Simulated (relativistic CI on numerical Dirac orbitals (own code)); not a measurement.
## Inner-shell lines of Pd XXXII

Calculated at this level of theory: Dirac-Coulomb-Breit CI, orbitals from a KLI potential per configuration, model QED, unscaled Slater integrals (own radial code, finite nucleus).

CI space (outside the closed core 1s2 2s2): 2p⁶3s²3p³, 2p⁵3s²3p³3d, 2p⁵3s²3p³4s, 2p⁵3s²3p³4d, 2p⁶3s3p⁴, 2p⁵3s3p⁴4s. Levels of other configurations are missing.

The table holds the strongest lines. The upper levels have an inner-shell vacancy. Auger decay, open to those above the ionisation limit, is not computed, and radiative decays to configurations outside the model are missing too. Absolute energies can be off by a few tenths of a per cent, so close lines can change order. LS names give the leading component, which can be well under half, for lower levels too. Brackets number the levels in order of energy.

```csv
λ (Å),Upper,Lower,A (s⁻¹),gA (s⁻¹)
4.0378,2p⁵3s²3p³3d ⁴D3/2 [46],2p⁶3s²3p³ ⁴S°3/2 [1],1.11e+14,4.44e+14
4.0367,2p⁵3s²3p³3d ²F7/2 [98],2p⁶3s²3p³ ²D°5/2 [3],5.84e+13,4.67e+14
4.02998,2p⁵3s²3p³3d ⁴P5/2 [97],2p⁶3s²3p³ ²D°3/2 [2],9.99e+13,6.00e+14
4.0294,2p⁵3s²3p³3d ²D5/2 [138],2p⁶3s²3p³ ²P°3/2 [5],1.90e+14,1.14e+15
4.02898,2p⁵3s²3p³3d ²D3/2 [139],2p⁶3s²3p³ ²P°3/2 [5],1.09e+14,4.36e+14
4.02887,2p⁵3s²3p³3d ²F7/2 [106],2p⁶3s²3p³ ²D°5/2 [3],6.61e+13,5.29e+14
4.02635,2p⁵3s²3p³3d ²D5/2 [107],2p⁶3s²3p³ ²D°5/2 [3],7.18e+13,4.31e+14
4.02419,2p⁵3s²3p³3d ²P3/2 [108],2p⁶3s²3p³ ²D°5/2 [3],1.08e+14,4.31e+14
4.02243,2p⁵3s²3p³3d ²D5/2 [109],2p⁶3s²3p³ ²D°5/2 [3],7.69e+13,4.61e+14
4.01918,2p⁵3s²3p³3d ²F7/2 [112],2p⁶3s²3p³ ²D°5/2 [3],9.10e+13,7.28e+14
4.01757,2p⁵3s²3p³3d ²D3/2 [141],2p⁶3s²3p³ ²P°3/2 [5],1.39e+14,5.57e+14
3.85768,2p⁵3s²3p³3d ²D5/2 [175],2p⁶3s²3p³ ²D°5/2 [3],8.14e+13,4.88e+14
3.85426,2p⁵3s²3p³3d ⁴P5/2 [150],2p⁶3s²3p³ ⁴S°3/2 [1],9.93e+13,5.96e+14
3.85193,2p⁵3s²3p³3d ²F7/2 [179],2p⁶3s²3p³ ²D°5/2 [3],1.03e+14,8.26e+14
3.84902,2p⁵3s²3p³3d ⁴P3/2 [154],2p⁶3s²3p³ ⁴S°3/2 [1],1.33e+14,5.32e+14
3.84681,2p⁵3s²3p³3d ²D3/2 [192],2p⁶3s²3p³ ²P°1/2 [4],1.14e+14,4.58e+14
3.84015,2p⁵3s²3p³3d ²G7/2 [190],2p⁶3s²3p³ ²D°5/2 [3],5.38e+13,4.31e+14
3.835,2p⁵3s²3p³3d ²P3/2 [213],2p⁶3s²3p³ ²P°3/2 [5],1.09e+14,4.37e+14
3.83169,2p⁵3s²3p³3d ²D5/2 [214],2p⁶3s²3p³ ²P°3/2 [5],1.20e+14,7.17e+14
3.82937,2p⁵3s²3p³3d ²D5/2 [194],2p⁶3s²3p³ ²D°5/2 [3],8.24e+13,4.94e+14
```

Timing: the run behind this took 0.93 s (wall time) on one thread (processor not recorded).
